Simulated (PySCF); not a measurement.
Computed structure and properties of [Ce(CO3)]2+

System: [Ce(CO3)]2+ (singlet); start: template (C2v). Method: PySCF 2.14.0, RKS PBE0, Ce lcecp-2-SVP with ECP46, O def2-SVP, C def2-SVP; non-relativistic Hamiltonian with scalar-relativistic core potentials where named; density fitting; no spin-orbit coupling.

Input of the relaxation:

```python
mol = gto.M(atom='''
Ce     0.00000     0.00000    -0.83790
O      1.10000    -0.00000     1.30360
O     -1.10000     0.00000     1.30360
C      0.00000     0.00000     1.98360
O      0.00000     0.00000     3.23360''',
    basis={'Ce': 'lcecp-2-SVP', 'O': 'def2-SVP', 'C': 'def2-SVP'},
    ecp={'Ce': 'lcecp-2-SVP'},
    charge=2, spin=0)
mf = dft.RKS(mol, xc='PBE0')
mf.grids.atom_grid = (50, 194)  # f atoms: unpruned, at least (60, 302)
mf = mf.density_fit()  # fitting sets: Ce AutoAux, O def2-universal-JKFIT, C def2-universal-JKFIT
mf.conv_tol = 1e-08; mf.max_cycle = 55
mf.kernel(dm0)  # dm0: converged density of the start geometry
# quasi-Newton relaxation in Cartesian coordinates to a largest gradient under 0.00045 Eh/bohr, steps kept in the point group
```

Run from Python with OMP_NUM_THREADS=2; the lines above give its settings. Where DIIS fails, smearing, a level shift and second-order steps follow.
It took 24 s on 2 threads of Arm Neoverse V1 (shared host), from the converged density of the start.

Course of the relaxation:

```csv
step,energy above end (eV),largest force component within the symmetry (eV/Å)
0,2.9214,6.844
1,1.4780,6.538
2,0.5519,8.302
3,0.1041,2.333
4,0.0099,0.811
5,0.0007,0.188
6,0.0001,0.135
7,0.0000,0.012
8,0.0000,0.001
```

Relaxed geometry (C2v):

```xyz
5

Ce    0.0000    0.0000   -0.5299
O     1.0842    0.0000    1.1326
O    -1.0842    0.0000    1.1326
C     0.0000    0.0000    2.0508
O     0.0000    0.0000    3.2003
```

```
     contact      Å
Ce1–O2 (CO3)  1.985
```

On the finer grid (75, 302):

```yaml
HOMO: not given (4f levels lie in the core)
LUMO: not given (4f levels lie in the core)
Dipole_about_the_centre_of_mass: 8.41 D
Set_of_Mulliken_populations_of_Ce1_outside_the_core_potential: s 2.06, p 6.05, d 1.63, f 0.14
D3_BJ_dispersion_energy_not_in_the_energies: -0.087 eV
```

| atom | Mulliken (e) | Löwdin (e) | spin (e) |
| --- | --- | --- | --- |
| Ce1 | 2.13 | 2.05 | 0.00 |
| O2 | -0.37 | -0.18 | 0.00 |
| O3 | -0.37 | -0.18 | 0.00 |
| C4 | 0.55 | 0.18 | 0.00 |
| O5 | 0.07 | 0.13 | 0.00 |

The large-core potential holds the 4f shell empty.

On the grid (50, 194), as all that follows. Harmonic modes: a minimum; lowest 90 cm⁻¹ (negative: unstable), highest 2119 cm⁻¹, zero-point energy 0.412 eV.

Rigid scan of CO3 along the line from its metal:

```csv
distance to the donors' midpoint (Å),energy (eV)
1.36,2.633
1.46,1.047
1.56,0.234
1.66,0.000
1.76,0.187
1.86,0.668
1.96,1.343
2.11,2.554
```

One start shape was tried, so this needn't be the lowest isomer.
